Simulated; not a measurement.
Reaction: CH4Si (methylidenesilane, SMILES C=[SiH2]) → CH4Si+ (parent SMILES [SiH2]=C, doublet) + e-
Each species at its own B3LYP-D3(BJ)/def2-TZVP minimum.

Quantity: adiabatic ionisation energy (0 K, harmonic B3LYP-D3(BJ) zero-point energies), in eV. UHF or UKS for unpaired electrons; spin-orbit terms are left out. CBS(X,Y): correlation extrapolated as X^-3, Hartree-Fock from the larger set. A bracket is a step between two methods taken in the basis named. The functionals are non-relativistic, so their misses hold any scalar relativity. Double hybrids freeze cores in their MP2 part. 'core' is core correlation in cc-pwCVTZ (1s frozen past Ne), 'X2C' scalar relativity in cc-pVTZ-DK, both at CCSD(T). The restricted determinant of CH4Si (C=[SiH2], singlet) is unstable towards broken spin symmetry in at least one set run. The spin of CH4Si+ (parent SMILES C=[SiH2], doublet) was assumed, and the state is the lowest solution found for it.

CCSD(T)/CBS(cc-pV(T+d)Z,cc-pV(Q+d)Z) + [CCSDT(Q) - CCSD(T)]/cc-pV(T+d)Z + core + X2C gives 8.85 eV.

How far off this value is PBE/def2-TZVPD, in which direction, and which of these levels come nearer: r2SCAN/def2-TZVPD, B3LYP/def2-TZVPD, PBE0/def2-TZVPD, wB97M-V/def2-TZVPD, B2PLYP/def2-TZVPD, CCSD(T)/CBS(cc-pV(T+d)Z,cc-pV(Q+d)Z) + core + X2C?

PBE gives 8.73 eV, 0.12 eV below it. Differences of the others: r2SCAN/def2-TZVPD -0.25; B3LYP/def2-TZVPD -0.18; PBE0/def2-TZVPD -0.26; wB97M-V/def2-TZVPD -0.23; B2PLYP/def2-TZVPD -0.23; CCSD(T)/CBS(cc-pV(T+d)Z,cc-pV(Q+d)Z) + core + X2C -0.02 eV. Nearer than PBE: CCSD(T)/CBS(cc-pV(T+d)Z,cc-pV(Q+d)Z) + core + X2C.
